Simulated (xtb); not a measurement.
Intended: C3H12Si3, charge +1, doublet, at a GFN2-xTB geometry (a state made from the parent by changing its charge; the spin is typed, not shown lowest), atoms displaced at random by about 0.06 Å a coordinate, GFN2-xTB (xtb 6.7.1).

Input for xtb:
```
$ xtb mol.xyz --gfn 2 --chrg 1 --uhf 1 --opt --cycles 2 --json

# file mol.xyz
18

C     -0.78653025     1.26100891    -1.03241375
Si     1.08261633     1.40081208    -0.42943227
C      1.80254215    -0.30335941    -0.14535424
Si     0.67292627    -1.52721370     0.75521899
C     -0.99457425    -1.40432790     0.22335893
Si    -1.96838011     0.24213405    -0.01889474
H     -0.72446756     0.75090017    -2.14565446
H     -1.24281972     2.16503983    -1.26549799
H      1.83323012     2.06022499    -1.61166288
H      1.17229610     2.26368375     0.82863452
H      1.98258804    -0.65730435    -1.03352600
H      2.92368390    -0.05428235     0.29388026
H      1.42996665    -2.83906130     0.64235567
H      0.88178973    -1.07339093     2.31382060
H     -1.66604395    -2.14198041     0.76515481
H     -0.92047385    -1.87331876    -0.84708365
H     -1.98366248     0.89190657     1.32172874
H     -3.21628664     0.10918285    -0.54756967
```

Output, abridged:

```
                             6 Si   0.756
     2  14 Si   3.582 --     1 C    0.933    10 H    0.885     3 C    0.832
                             9 H    0.790
     3   6 C    3.901 --    12 H    0.981    11 H    0.975     2 Si   0.832
                             4 Si   0.768
     4  14 Si   3.580 --     5 C    0.957    14 H    0.888    13 H    0.808
                             3 C    0.768
     5   6 C    3.953 --    16 H    0.965    15 H    0.963     4 Si   0.957
                             6 Si   0.779
     6  14 Si   3.516 --    17 H    0.894    18 H    0.887     5 C    0.779
                             1 C    0.756
     7   1 H    0.995 --     1 C    0.970
     8   1 H    0.995 --     1 C    0.968
     9   1 H    0.988 --     2 Si   0.790
    10   1 H    0.998 --     2 Si   0.885
    11   1 H    0.995 --     3 C    0.975
    12   1 H    0.995 --     3 C    0.981
    13   1 H    0.991 --     4 Si   0.808
    14   1 H    0.999 --     4 Si   0.888
    15   1 H    0.994 --     5 C    0.963
    16   1 H    0.995 --     5 C    0.965
    17   1 H    0.998 --     6 Si   0.894
    18   1 H    0.997 --     6 Si   0.887
 ---------------------------------------------------------------------------

Topologies differ in total number of bonds
Writing topology from bond orders to xtbtopo.mol

molecular dipole:
                 x           y           z       tot (Debye)
 q only:        0.056       0.051       0.122
   full:        0.061      -0.043      -0.105       0.328
molecular quadrupole (traceless):
                xx          xy          yy          xz          yz          zz
 q only:        3.383       0.044       1.948       0.033      -4.486      -5.331
  q+dip:        3.112      -0.122       0.607       0.653      -2.922      -3.719
   full:        3.217       0.337       2.326       0.128      -5.080      -5.542

optimized geometry written to: xtbopt.xyz

           -------------------------------------------------
          | TOTAL ENERGY              -17.241358455742 Eh   |
          | GRADIENT NORM               0.037107935274 Eh/α |
          | HOMO-LUMO GAP               5.122503525334 eV   |
           -------------------------------------------------
```

### Question
What went wrong, and how is it mended?

### Answer
--cycles 2 stops the optimiser early. The run doesn't converge: `*** FAILED TO CONVERGE GEOMETRY OPTIMIZATION IN 2 ITERATIONS ***`. Mend: leave the default.
```diff
-$ xtb mol.xyz --gfn 2 --chrg 1 --uhf 1 --opt --cycles 2 --json
+$ xtb mol.xyz --gfn 2 --chrg 1 --uhf 1 --opt --json
```
The mended run converges to -17.24330 Eh.
